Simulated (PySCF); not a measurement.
I, doublet (all electrons, no relativity).

Input for PySCF:
```python
from pyscf import gto, scf, dft

mol = gto.M(
    atom='''
I     0.000000    0.000000    0.000000
''',
    basis='sto-3g',
    charge=0,
    spin=1,
    verbose=4,
)

mf = dft.UKS(mol)
mf.xc = 'lc_wpbe'
mf.kernel()
```

Problem. What does this run give for the total energy?

Solution. 
The total energy is -6852.1616 Eh.

This value belongs to the state on which the SCF converged, which isn't shown to be the lowest.
